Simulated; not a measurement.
Reactions of `BCSBO`.

Calculated with an electronic-structure code (gas phase, PBE0-D4/def2-TZVP geometries, no zero-point term in ΔE). CCSD(T)/CBS is the MP2 limit (def2-TZVPP, def2-QZVPP) plus CCSD(T) − MP2 in def2-TZVPP, frozen cores. This one scheme is used for every species, atoms too. DFT in def2-TZVPP. B3LYP here is the variant with VWN-RPA as its local correlation; programs differ in this. Open shells (•) are unrestricted, without spin–orbit coupling. Spin–orbit coupling would lower the free atoms: a little for B, C, O, S. Bonds to Ge, Se are less sure, by a few kJ/mol each and by 10 to 20 or more in all where they break to atoms, as the def2 sets lack core-valence functions. Scalar relativity is left out up to krypton. One conformer a species, not always the lowest. Close contacts that the SMILES don't draw, and that count in the energies: S···B 2.14 Å in `BCSBO`.

```json
{"reaction": "`BCSBO` + `C=CN[SiH3]` → `BN([SiH3])C=C` + `CSBO`", "B3LYP-D4 (kJ/mol)": "-109", "HF/CBS(def2) (kJ/mol)": "-130", "PBE-D4 (kJ/mol)": "-90", "CCSD(T)/CBS(def2) (kJ/mol)": "-106"}
{"reaction": "`BCSBO` + H₂O → `OBSCO` + BH₃", "B3LYP-D4 (kJ/mol)": "105", "HF/CBS(def2) (kJ/mol)": "64", "PBE-D4 (kJ/mol)": "128", "CCSD(T)/CBS(def2) (kJ/mol)": "120"}
{"reaction": "`BCSBO` + ethanol → `OBCCO` + `BCS`", "B3LYP-D4 (kJ/mol)": "100", "HF/CBS(def2) (kJ/mol)": "61", "PBE-D4 (kJ/mol)": "120", "CCSD(T)/CBS(def2) (kJ/mol)": "104"}
{"reaction": "`BCSBO` + `OC[SiH](F)F` → `BOC[SiH](F)F` + `CSBO`", "B3LYP-D4 (kJ/mol)": "-129", "HF/CBS(def2) (kJ/mol)": "-163", "PBE-D4 (kJ/mol)": "-104", "CCSD(T)/CBS(def2) (kJ/mol)": "-119"}
{"reaction": "`BCSBO` + H–F → `OBF` + `BCS`", "B3LYP-D4 (kJ/mol)": "-57", "HF/CBS(def2) (kJ/mol)": "-114", "PBE-D4 (kJ/mol)": "-27", "CCSD(T)/CBS(def2) (kJ/mol)": "-43"}
{"reaction": "`BCSBO` + `C=N` → `BCN=C` + `OBS`", "B3LYP-D4 (kJ/mol)": "23", "HF/CBS(def2) (kJ/mol)": "-11", "PBE-D4 (kJ/mol)": "40", "CCSD(T)/CBS(def2) (kJ/mol)": "34"}
{"reaction": "`BCSBO` → 2 B• + C• + 6 H• + O• + S•", "B3LYP-D4 (kJ/mol)": "4153", "HF/CBS(def2) (kJ/mol)": "3100", "PBE-D4 (kJ/mol)": "4247", "CCSD(T)/CBS(def2) (kJ/mol)": "4136"}
{"reaction": "`BCSBO` + `OC(F)=[Se]` → `BCOC(F)=[Se]` + `OBS`", "B3LYP-D4 (kJ/mol)": "43", "HF/CBS(def2) (kJ/mol)": "7", "PBE-D4 (kJ/mol)": "66", "CCSD(T)/CBS(def2) (kJ/mol)": "52"}
{"reaction": "`BCSBO` + `[OH][GeH3]` → `B[O][GeH3]` + `CSBO`", "B3LYP-D4 (kJ/mol)": "-125", "HF/CBS(def2) (kJ/mol)": "-160", "PBE-D4 (kJ/mol)": "-101", "CCSD(T)/CBS(def2) (kJ/mol)": "-115"}
{"reaction": "`BCSBO` + `C[SeH]` → `B[Se]C` + `CSBO`", "B3LYP-D4 (kJ/mol)": "-73", "HF/CBS(def2) (kJ/mol)": "-91", "PBE-D4 (kJ/mol)": "-63", "CCSD(T)/CBS(def2) (kJ/mol)": "-71"}
```

Largest T1 diagnostic: 0.016, for `OC(F)=[Se]`.

Wall-clock times of runs on species here (2 to 13 atoms): PBE-D4/def2-TZVPP single point (23 runs), 0.2 to 3.7 s each on 2 to 4 threads, plus one NVIDIA H100 GPU for one of the runs; B3LYP-D4/def2-TZVPP single point (23 runs), 0.25 to 8.5 s each on 2 to 4 threads, plus one NVIDIA H100 GPU for one of the runs; CCSD(T)/def2-QZVPP single point (8 runs), 0.75 to 80 s each on 2 to 4 threads, plus one NVIDIA H100 GPU for 2 of the runs; PBE0-D4/def2-TZVP vibrational analysis (17 runs), 0.8 s to 3.3 min each on 2 to 4 threads, plus one NVIDIA H100 GPU for 2 of the runs. They ran on various AMD EPYC, Arm Neoverse and Intel Xeon processors (where recorded). Some hosts and some GPUs were shared with other jobs. The program was a development build.
